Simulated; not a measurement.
Dispersion coefficients C6 (hartree bohr^6) between ground-configuration atoms and ions, from the Casimir-Polder integral (3/pi) of alpha_A(iw) alpha_B(iw). Method: scalar-relativistic Kohn-Sham, LDA (Slater exchange, Perdew-Wang correlation), spin-polarised, spherical densities, finite nucleus; open shells are filled with parallel spins first (spin-orbit coupling, left out, can overturn this in heavy ions); Fermi nuclear charge, rms radius of each element as measured or else 0.836 A^(1/3) + 0.57 fm; computed with a radial shooting solver on a logarithmic mesh with Libxc functionals. Response by self-consistent Sternheimer equations with the Hartree and adiabatic LDA kernel, the relativistic mass of each level held fixed and spin-orbit coupling left out. For heavy and open-shell atoms this level of theory can miss by tens of per cent.

C6       Rh    Pd+   Ag2+   Cd3+   In4+   Sn5+   Sb6+   Te7+    I8+
Rh    453.6
Pd+   170.1  75.86
Ag2+  102.0  48.98  32.72
Cd3+  68.52  34.46  23.56  17.27
In4+  49.33  25.62  17.82  13.23  10.24
Sn5+  37.25  19.80  13.95  10.46  8.163  6.554
Sb6+  29.12  15.75  11.21  8.473  6.658  5.376  4.431
Te7+  23.37  12.81  9.189  6.994  5.527  4.484  3.711  3.120
I8+   19.14  10.61  7.660  5.863  4.655  3.792  3.150  2.657  2.268

Static polarisabilities (bohr^3): Rh ([Kr] 4d8 5s1) 51.34, Pd+ ([Kr] 4d9) 12.32, Ag2+ ([Kr] 4d9) 6.280, Cd3+ ([Kr] 4d9) 3.840, In4+ ([Kr] 4d9) 2.602, Sn5+ ([Kr] 4d9) 1.884, Sb6+ ([Kr] 4d9) 1.428, Te7+ ([Kr] 4d9) 1.119, I8+ ([Kr] 4d9) 0.8989. The combination rule 2 Ca Cb / ((alpha_b/alpha_a) Ca + (alpha_a/alpha_b) Cb) gives 14.97 for Rh-I8+, against 19.14 from the integral.

Time and hardware: 9 timed runs behind this needed 1.1 to 1.4 s of wall time each (median 1.2 s), on one thread (processor not recorded).
